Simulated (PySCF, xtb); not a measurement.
Ga2(mu-Cl)2(F)4 (Cl₂F₄Ga₂), SMILES [F][Ga]([Cl])[F].[F][Ga]([Cl])[F] (of the two monomers; the molecule is their bridged dimer), neutral, multiplicity 1.

Harmonic wavenumbers (cm⁻¹) from GFN2-xTB run with xtb at its own minimum, in rising order: 11, 41, 47, 70, 84, 92, 110, 113, 118, 146, 223, 245, 277, 281, 459, 464, 495, 498.

Task: What does PBE0-D3(BJ)/def2-SVP (PySCF 2.14.0) give at its own minimum? (Estimate from the structure and the level; the computed values follow.)

Result: 26, 90, 114, 115, 122, 143, 166, 168, 174, 207, 251, 299, 337, 346, 695, 704, 773, 776. Paired by order, the mean absolute difference is 96 cm⁻¹ and the zero-point energies are 5.4 and 7.9 kcal/mol.
